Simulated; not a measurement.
The numbers below are computed, except where a source is named.
In I, configuration [Kr] 4d10 5s2 5p1 (the NIST ground configuration).

Code: a radial shooting solver on a logarithmic mesh with Libxc functionals. Model: Dirac Kohn-Sham, Wu-Cohen GGA, spin-unpolarised, spherical densities, finite nucleus; open shells are shared between the two j in proportion to 2j + 1; Fermi nuclear charge, rms radius 4.6156 fm.

Energy parts (eV):
total: -160066.598
kinetic: 168181.766
electron-nucleus: -388464.678
Hartree: 64547.696
exchange-correlation: -4331.382

Orbitals (lengths in bohr, moments of r in powers of bohr; r(max) is where P^2 peaks; r(90%) holds 90 % of the orbital's charge):
1s1/2: occ. 2; eigenvalue (eV) -27731.32; r(90%) 0.0534; <r^4> 3.720e-06; <r^2> 0.001195; r(max) 0.01922; small-component weight 3.23e-02
2s1/2: occ. 2; eigenvalue (eV) -4150.999; r(90%) 0.199; <r^4> 0.0006505; <r^2> 0.01942; r(max) 0.1088; small-component weight 6.82e-03
2p1/2: occ. 2; eigenvalue (eV) -3871.963; r(90%) 0.178; <r^4> 0.0004205; <r^2> 0.01445; r(max) 0.08383; small-component weight 6.84e-03
2p3/2: occ. 4; eigenvalue (eV) -3661.059; r(90%) 0.185; <r^4> 0.0004910; <r^2> 0.01577; r(max) 0.08826; small-component weight 6.54e-03
3s1/2: occ. 2; eigenvalue (eV) -787.5179; r(90%) 0.513; <r^4> 0.02958; <r^2> 0.1390; r(max) 0.3158; small-component weight 1.95e-03
3p1/2: occ. 2; eigenvalue (eV) -674.7938; r(90%) 0.511; <r^4> 0.02887; <r^2> 0.1340; r(max) 0.3021; small-component weight 1.90e-03
3p3/2: occ. 4; eigenvalue (eV) -636.7077; r(90%) 0.527; <r^4> 0.03263; <r^2> 0.1427; r(max) 0.3122; small-component weight 1.82e-03
3d3/2: occ. 4; eigenvalue (eV) -436.9789; r(90%) 0.509; <r^4> 0.02840; <r^2> 0.1236; r(max) 0.2565; small-component weight 1.70e-03
3d5/2: occ. 6; eigenvalue (eV) -429.1755; r(90%) 0.514; <r^4> 0.02952; <r^2> 0.1262; r(max) 0.2594; small-component weight 1.68e-03
4s1/2: occ. 2; eigenvalue (eV) -119.4531; r(90%) 1.23; <r^4> 0.9941; <r^2> 0.8143; r(max) 0.7698; small-component weight 5.17e-04
4p1/2: occ. 2; eigenvalue (eV) -82.6082; r(90%) 1.33; <r^4> 1.353; <r^2> 0.9293; r(max) 0.7990; small-component weight 4.57e-04
4p3/2: occ. 4; eigenvalue (eV) -75.9284; r(90%) 1.37; <r^4> 1.552; <r^2> 0.9938; r(max) 0.8238; small-component weight 4.32e-04
4d3/2: occ. 4; eigenvalue (eV) -19.0794; r(90%) 1.85; <r^4> 5.395; <r^2> 1.659; r(max) 0.9254; small-component weight 2.82e-04
4d5/2: occ. 6; eigenvalue (eV) -18.2180; r(90%) 1.88; <r^4> 5.765; <r^2> 1.710; r(max) 0.9356; small-component weight 2.75e-04
5s1/2: occ. 2; eigenvalue (eV) -8.2664; r(90%) 3.89; <r^4> 99.30; <r^2> 7.750; r(max) 2.152; small-component weight 5.85e-05
5p1/2: occ. 0.333333; eigenvalue (eV) -2.7181; r(90%) 5.57; <r^4> 429.1; <r^2> 15.02; r(max) 2.750; small-component weight 3.01e-05
5p3/2: occ. 0.666667; eigenvalue (eV) -2.4052; r(90%) 5.88; <r^4> 531.8; <r^2> 16.66; r(max) 2.882; small-component weight 2.71e-05

The highest occupied level is 5p3/2 at -2.405 eV. The electron density at the nucleus is 1.746e+05 e/bohr^3. For comparison, the ionisation energy in NIST's Atomic Spectra Database is 5.786 eV (measured). In exact Kohn-Sham theory the highest level is minus the ionisation energy, but local and semilocal functionals leave it too shallow, through self-interaction and a potential that decays too fast; potentials with the right tail come closer. The density falls to 0.001 e/bohr^3 at r = 4.61 bohr. Summed over all electrons, <r^2> = 58.47 bohr^2, which gives a Langevin (diamagnetic) susceptibility term of -46.3 x 10^-6 cm^3/mol.

Run on one thread of a shared host, so times are rough (AMD EPYC 7R43 64-Core Processor): 0.13 s of CPU time, 0.13 s wall, 14 iterations on 2437 mesh points.

Beside tabulated values, note that spin-unpolarised runs miss the spin-polarisation part of the exchange energy of open shells.
